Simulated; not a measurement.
The numbers below are computed, except where a source is named.
Numerical settings for neutral copernicium, [Rn] 5f14 6d10 7s2. Code: a radial shooting solver on a logarithmic mesh with Libxc functionals. Model: Dirac Kohn-Sham, BLYP, spin-unpolarised, spherical densities, finite nucleus; Fermi nuclear charge, rms radius 6.07 fm (estimated from 0.836 A^(1/3) + 0.57 fm). The defaults (mesh step 0.008 in ln r, mesh end at 40 bohr or more with all orbitals vanishing there, Anderson mixing 0.5 over 9 steps, residual threshold near 1e-9 with the energy settled to 1e-9 hartree or 1e-11 of itself, here a cap of 51 iterations) give E = -47357.792 hartree and 6d5/2 at -6.836 eV in 15 iterations. Run on one thread of a shared host, so times are rough (Intel(R) Xeon(R) 6975P-C): 0.19 s of CPU time, 0.19 s wall, 15 iterations on 2440 mesh points. Changes against that run (0 stands for a change within the tolerance of the run):

setting                    iterations  converged  E (mhartree)  e(6d5/2) (meV)  CPU (s)
mesh step in ln r 0.012            15        yes             0               0     0.12
mesh step in ln r 0.03             15        yes       +0.0514               0     0.06
mesh step in ln r 0.12              4         no      diverged               -     0.01
mesh end (bohr) 20                 15        yes             0               0     0.19
mesh end (bohr) 12                 15        yes             0          +0.181     0.18
residual threshold 1e-05           11        yes             0           -0.23     0.15
residual threshold 0.001            9        yes             0           -5.56     0.13
mixing 2.5                         20        yes             0               0     0.25
linear mixing, mixing 0.5          31        yes             0               0     0.29
linear mixing, mixing 0.8          51         no     +1.27e+04       -1.27e+05      1.1
mixing history 2                   21        yes             0               0     0.23
iteration cap 8                     8         no             0           -5.56     0.12

No run marked as converged misses the energy by more than 1 mhartree. A mesh that ends early acts as a hard wall.
